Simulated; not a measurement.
The nobelium ion No4+, 98 electrons, occupied as [Rn] 5f12 (the NIST ground configuration). Method: scalar-relativistic Kohn-Sham, XLYP, spin-polarised, spherical densities, finite nucleus; open shells are filled with parallel spins first (spin-orbit coupling, left out, can overturn this in heavy ions); Fermi nuclear charge, rms radius 5.9 fm (estimated from 0.836 A^(1/3) + 0.57 fm); computed with a radial shooting solver on a logarithmic mesh with Libxc functionals.

Normalised radial functions P(r) = r R(r), r in bohr:

```
   r/bohr * 5d down, o 6p up (the largest magnitude, 1.35, reaches the edge; | marks zero, & curves that meet)
0.0009116                             &
 0.001245                             &
 0.001688                             &
 0.002306                             &
 0.003125                             &
 0.004269                             *o
 0.005832                             *o
 0.007904                             *o
   0.0108                             * o
  0.01464                             |* o
  0.01999                             | * o
   0.0271                             |  *o
  0.03702                             |  o  *
  0.05057                             o        *
  0.06854                          o  |          *
  0.09364                        o    |         *
   0.1269                          o  | *
   0.1734                   *         |   o
    0.235             *               |      o
    0.321                      *      |o
   0.4385                    o        |            *
   0.5943                     o       |                          *
   0.8119                             |    o                  *
      1.1                             |            *    o
    1.503                             |   *              o
    2.037                             |*         o
    2.783                             *   o
    3.803                             *o
    5.153                             &
     7.04                             &
```

5d down: eigenvalue -195.92 eV, 2 radial nodes at r = 0.136, 0.362 bohr, <r> = 0.713 bohr, 90 % of the charge inside 1.03 bohr. 6p up: eigenvalue -69.762 eV, 4 radial nodes at r = 0.0517, 0.146, 0.332, 0.731 bohr, <r> = 1.46 bohr, 90 % of the charge inside 2.10 bohr.

The calculation behind this took 0.48 s (wall time) on one thread (processor not recorded).
